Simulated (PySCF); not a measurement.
Inner-shell spinors of the heavy atoms in `InChI=1S/C2H8GeN2/c1-2-4-5-3/h2,5H,1,3H3/b4-2-`

Geometry (Å), atoms numbered from 1 in this order:
```xyz
13

C    -2.1147   -0.4172   -0.3661
C    -1.3621    0.7809    0.1233
N    -0.0866    0.8867    0.1613
N     0.6856   -0.1229   -0.2604
Ge    2.5116    0.0785   -0.1397
H    -3.1986   -0.2686   -0.2774
H    -1.8929   -0.6338   -1.4274
H    -1.8544   -1.3250    0.2091
H    -1.9147    1.6554    0.4831
H     0.2471   -0.9797   -0.5971
H     2.9438    1.3292   -0.9212
H     2.9443    0.1990    1.3325
H     3.0869   -1.2022   -0.7712
```

Level of theory for the core levels: PBE0/pcJ-1 (dyall-v2z on Ge), gas phase, finite nuclei, structure from PBE0-D3(BJ)/def2-SVP (PySCF 2.14 with density-fitted X2C routines).

Spinor energies are not binding energies: they lack relaxation and carry the functional's self-interaction error, while the splittings of deep shells compare well with spectra.

Problem. List the spinor energies −ε of Ge5 between 25 eV and 9 keV with their spin–orbit splittings (spin–orbit X2C-1e with SNSO screening).

Solution. 
| shell | −ε (eV) | splitting (eV) |
| --- | --- | --- |
| 2s | 1391.1 |  |
| 2p1/2 | 1235.8 | 31.76 |
| 2p3/2 | 1204.0 |  |
| 3s | 176.56 |  |
| 3p1/2 | 124.95 | 4.34 |
| 3p3/2 | 120.61 |  |
| 3d3/2 | 33.19 | 0.59 |
| 3d5/2 | 32.60 |  |

Problem. What binding energies does ΔSCF with one localised hole give?

Solution. 
| atom | line | binding energy (eV) | −ε less binding energy (eV) | partner line (eV) |
| --- | --- | --- | --- | --- |
| Ge5 | 2p3/2 | 1220.96 | -16.95 | 2p1/2 1252.72 |

−ε falls short of the binding energy where the functional's self-interaction lifts the orbital by more than relaxation lowers the ion. The partner line adds the orbital splitting. Absolute values are off by a few eV, shifts between compounds are better.

The PySCF run behind this (13 atoms in its input) needed 52 s on one thread of AMD EPYC 9R14, with a peak memory of 1.4 GiB. The host was shared, so the time is rough.
